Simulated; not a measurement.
Polarisability of the carbon ion C3+, [He] 2s1, at imaginary frequency. All-electron calculation, scalar-relativistic Kohn-Sham, LDA (Slater exchange, Perdew-Wang correlation), spin-polarised, spherical densities, finite nucleus; open shells are filled with parallel spins first; Fermi nuclear charge, rms radius 2.4702 fm. Program: a radial shooting solver on a logarithmic mesh with Libxc functionals. Response by self-consistent Sternheimer equations with the Hartree and adiabatic LDA kernel, the relativistic mass of each level held fixed and spin-orbit coupling left out.

w (hartree)  alpha1(iw) (bohr^3)  alpha2(iw) (bohr^5)
0.00266                    2.998                1.697
0.0143                     2.993                1.697
0.0360                     2.962                1.696
0.0697                     2.865                1.694
0.118                      2.645                1.686
0.186                      2.260                1.670
0.280                      1.736                1.637
0.413                      1.193                1.572
0.605                     0.7501                1.450
0.892                     0.4460                1.239
1.35                      0.2544               0.9241
2.12                      0.1356               0.5550
3.59                     0.06368               0.2478
6.94                     0.02478              0.07542
17.5                    0.006462              0.01278

Static values: alpha1 = 2.999 bohr^3 (0.4444 angstrom^3; uncoupled 3.540), alpha2 = 1.697 bohr^5, alpha3 = 4.262 bohr^7. C6 = 2.307, C8 = 11.10, triple-dipole C9 = 5.018 atomic units. One-pole (London) frequency 4 C6 / (3 alpha1^2) = 0.342 hartree, against 2.105 for minus the highest occupied eigenvalue.

The run behind this took 0.24 s on one thread (processor not recorded).
